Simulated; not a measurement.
CH7NOSi2 can be A, `N[C@H]1O[Si@@H]1[SiH3]`, or B, `N[Si]1(O)C[SiH2]1`.

Computed with an electronic-structure code on PBE0-D4/def2-TZVP structures; ΔE is electronic, products minus reactants. CCSD(T)/CBS adds triple-zeta CCSD(T) − MP2 to the extrapolated MP2 energy (def2 sets, frozen cores). DFT in def2-TZVPP. B3LYP here is the variant with VWN-RPA as its local correlation; programs differ in this. Each species was taken in one conformer, which may not be the lowest.

(1) Which isomer does CCSD(T)/CBS put lower? Give the gap. (Estimate.)

(2) Give E(B) − E(A) in kJ/mol with r2SCAN-D4, MP2/def2-TZVPP, ωB97M-V, B2PLYP, B3LYP, PBE-D4, CCSD(T)/def2-TZVPP. (Best estimate.)

Largest T1 diagnostic: 0.015.

Answers

(1) Computed: B, by 202.2 kJ/mol.

(2) The calculation gave: r2SCAN-D4 -197.3, MP2/def2-TZVPP -207.8, ωB97M-V -201.5, B2PLYP -193.1, B3LYP -185.2, PBE-D4 -180.4, CCSD(T)/def2-TZVPP -196.0. None reverses the order clearly.

From PBE to PBE0 (25 % exact exchange), in def2-TZVPP and without D4, E(B) − E(A) moves by −14.5 kJ/mol. The D4 term adds −4.0 kJ/mol with B3LYP and −2.1 kJ/mol with PBE0; it sums over pairs of atoms, weighted by their polarisabilities, and B3LYP, whose exchange is more repulsive, gets the larger term.

Wall times of runs on species here (12 atoms): PBE-D4/def2-TZVPP single point (2 runs), 2.8 to 2.9 s each; PBE0-D4/def2-TZVP vibrational analysis, 3.1 min. They ran on 4 threads of Arm Neoverse V1 or Intel Xeon Platinum 8259CL. The hosts were shared with other jobs. The program was a development build.
